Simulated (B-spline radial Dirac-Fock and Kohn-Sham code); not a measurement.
## Form factor and incoherent scattering function of Pu⁸⁷⁺

System: plutonium as Pu⁸⁷⁺ in the configuration 1s2 2s2 2p3.

Calculated with an atomic code on a B-spline grid, using configuration-average Dirac-Fock orbitals. f₀ is the Fourier transform of the spherical electron density, S the Waller-Hartree incoherent function, and s = sin θ/λ.

```tsv
s (Å⁻¹)	f₀	S
0	7.000	0.000
0.1	6.999	0.002
0.12	6.998	0.002
0.14	6.998	0.003
0.17	6.997	0.005
0.2	6.995	0.007
0.24	6.993	0.010
0.29	6.990	0.014
0.35	6.985	0.020
0.42	6.979	0.029
0.51	6.969	0.043
0.61	6.955	0.061
0.73	6.936	0.088
0.88	6.907	0.127
1.06	6.866	0.183
1.27	6.809	0.260
1.53	6.725	0.372
1.83	6.612	0.522
2.2	6.450	0.735
2.64	6.229	1.020
3.17	5.929	1.395
3.81	5.533	1.873
4.57	5.039	2.442
```

f₀ starts at the number of electrons, 7. The sum of ⟨r²⟩ over the electrons is 0.01641 bohr².
